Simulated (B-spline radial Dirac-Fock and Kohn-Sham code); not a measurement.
# How the binding energies of Ds⁷⁸⁺ add up

System: Ds⁷⁸⁺, [Ar] 3d10 4s2 4p2 (predicted ground configuration); nuclear rms radius 6.0522 fm (A = 282).

These are calculated numbers from a radial atomic solver; the model is relaxed Dirac-Fock hole states (ΔSCF) with Breit and QED corrections and a finite nucleus. Correlation energy is missing from these numbers. Energies are counted from the vacuum level.

All terms are in eV, carry their sign (relaxation lowers the binding energy) and add up to the binding energy; ⟨r⟩ is the mean radius of the orbital in the initial state.

```
  subshell  −ε (Koopmans)  relaxation    Breit      QED  binding energy  ⟨r⟩ (bohr)
    K (1s)       188924.9      -74.08  -918.29  -494.95        187437.6       0.010
   L1 (2s)        42709.9      -26.28  -129.12   -93.78         42460.8       0.042
L2 (2p1/2)        41676.9      -33.26  -214.00   -18.44         41411.2       0.033
L3 (2p3/2)        31843.4      -23.27   -94.44   -14.25         31711.4       0.045
   M1 (3s)        15296.1       -5.13   -30.73   -22.05         15238.2       0.108
M2 (3p1/2)        14823.5       -6.49   -49.52    -5.05         14762.5       0.100
M3 (3p3/2)        12343.2       -4.11   -21.34    -4.61         12313.1       0.122
M4 (3d3/2)        11654.6       -5.95   -20.63     0.98         11629.0       0.104
M5 (3d5/2)        11215.2       -5.08   -14.20     0.03         11195.9       0.110
   N1 (4s)         7467.3       -0.59   -10.83    -7.59          7448.2       0.217
 N2,3 (4p)         6683.1       -0.52   -10.36    -1.70          6670.5       0.241
```

For the deepest level, K (1s), the Breit terms make up -0.490 % of the binding energy, QED -0.264 % and orbital relaxation -0.040 %.

Spin-orbit splittings: 2p 9699.8 eV, 3p 2449.3 eV, 3d 433.0 eV.

Going to the tabulated ground configuration of the next ion removes an electron from N2,3 (4p), computed at 6670.5 eV. NIST lists 7230 ± 120 eV as the ionisation energy of this species (theoretical), +559.52 eV from the computed value. Where a p, d or f shell is open in either ion the computed value averages over both j values and all terms, while the table refers to the lowest levels; that difference holds spin-orbit splitting (largest in heavy or highly charged ions), term energies where several electrons share open shells, and correlation, and it can reach 10 % or more.
